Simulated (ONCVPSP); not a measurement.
U ONCV: all-electron and pseudo phase curves

| Quantity | Value |
| --- | --- |
| Element | U (Z = 92) |
| Generator | ONCVPSP 4.0.1 |
| Type | optimised norm-conserving Vanderbilt (ONCV) |
| Functional | PBE |
| Relativity | scalar-relativistic |
| Frozen core | [Rn] |
| Valence charge | 6 |
| Reference configuration | 5f3 6d1 7s2 |
| Partial waves | 7s: rc 3.85 bohr, ncon 4, nbas 9, qcut 1.4 1/bohr, 2 projectors, debl 3.7 Ha; p scattering state at 0.02 Ha: rc 4.05 bohr, ncon 5, nbas 8, qcut 2.1 1/bohr, 2 projectors, debl 1.4 Ha; 6d: rc 3.35 bohr, ncon 4, nbas 9, qcut 3.9 1/bohr, 2 projectors, debl 2.6 Ha; 5f: rc 1.45 bohr, ncon 4, nbas 9, qcut 12.3 1/bohr, 2 projectors, debl 1.8 Ha |
| Local potential | polynomial inside 1.20 bohr (lpopt 5, dvloc0 0 Ha) |
| Core correction | Teter function, fcfact 4.5, rcfact 1.1 |

In the p channel the program set the typed energies aside and used 0.050, 1.450 Ha.

The phase is arctan(r·R′/R) of the radial function R(r), unwrapped; energies in Ha, scanned from -2 to 5 Ha. A pole is an energy at which the radial function vanishes at the test radius. The pseudo phase is shifted by a multiple of π to meet the all-electron one at the reference energy, and phase errors are pseudo minus all-electron; the curves can meet again beyond the range given. Levels narrower than the energy grid can be missing from the lists of poles.

For each channel, where are the poles, and over which energies does the pseudopotential scatter like the atom?

```json
{"channel": "s", "radius (bohr)": "3.90", "reference energy (Ha)": "-0.16", "poles, all-electron": "-1.74, 0.31, 2.44", "poles, pseudo": "-0.62, 0.59, 2.78, 4.40", "unbroken range about the reference energy with phases within 0.05 rad": "-0.2 to 0.2", "phase error 1 Ha above the reference energy (rad)": "+0.264"}
{"channel": "p", "radius (bohr)": "4.12", "reference energy (Ha)": "0.05", "poles, all-electron": "-0.84, 0.66, 2.69", "poles, pseudo": "0.58, 0.83, 2.55, 4.70", "unbroken range about the reference energy with phases within 0.05 rad": "-0.7 to 0.6", "phase error 1 Ha above the reference energy (rad)": "-3.127"}
{"channel": "d", "radius (bohr)": "3.40", "reference energy (Ha)": "-0.09", "poles, all-electron": "0.23, 2.46", "poles, pseudo": "0.23, 2.46", "unbroken range about the reference energy with phases within 0.05 rad": "below 3.6", "phase error 1 Ha above the reference energy (rad)": "-0.015"}
{"channel": "f", "radius (bohr)": "1.47", "reference energy (Ha)": "-0.12", "poles, all-electron": "1.52", "poles, pseudo": "1.52", "unbroken range about the reference energy with phases within 0.05 rad": "the whole range", "phase error 1 Ha above the reference energy (rad)": "-0.000"}
```

Note: ghosts flagged at negative energy: s at -242.3 eV, s at -17.8 eV, p at -171.3 eV (a further GHOST(-) flag falls on a real empty level of the atom); GHOST(+) flagged for p at 21.0 eV, d at 77.7 eV. A true bound ghost makes a file unfit for plane-wave use.

Phases in the f channel:

```tsv
E (Ha)	all-electron	pseudo
-1.98	0.892	0.892
-1.62	0.710	0.710
-1.26	0.395	0.395
-0.90	-0.114	-0.114
-0.54	-0.660	-0.661
-0.18	-1.027	-1.027
0.18	-1.240	-1.240
0.54	-1.372	-1.372
0.90	-1.462	-1.462
1.26	-1.530	-1.530
1.62	-1.585	-1.585
1.98	-1.633	-1.633
2.34	-1.678	-1.678
2.70	-1.723	-1.723
3.06	-1.771	-1.772
3.42	-1.827	-1.827
3.78	-1.895	-1.895
4.14	-1.985	-1.986
4.50	-2.114	-2.115
4.86	-2.313	-2.316
```

The phases are scanned on a grid, which can step over a narrow ghost, so a range of agreement may be shorter than given.

Run time: the ONCVPSP run behind this took 12 s of wall time on one thread (processor not recorded).
